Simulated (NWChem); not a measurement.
Molecule: AlH3OCl2; SMILES of its parts O.[AlH]([Cl])[Cl]

```xyz
7

Al    -0.1065    -0.6945     0.0000
H     -0.4209    -2.2331     0.0000
Cl     0.5924     0.2120    -1.8074
Cl     0.5924     0.2120     1.8074
O     -1.8301     0.2900     0.0000
H     -1.8477     0.8667    -0.7817
H     -1.8477     0.8667     0.7817
```
Atoms are numbered in this order, from 1.

Computed with NWChem. Structure relaxed at the PBE0/def2-SVP level. Vertical excitations in the gas phase.

Question: Predict the results for B3LYP/def2-SVP, full TDDFT. Quantities: lowest excitation, singlet (eV); lowest state with f > 0.02, singlet (eV); lowest triplet (eV); orbital gap (eV).

Answer: 
| Property | Value |
|---|---|
| lowest excitation, singlet (eV) | 6.85 |
| lowest state with f > 0.02, singlet (eV) | 6.86 |
| lowest triplet (eV) | 6.67 |
| orbital gap (eV) | 7.70 |
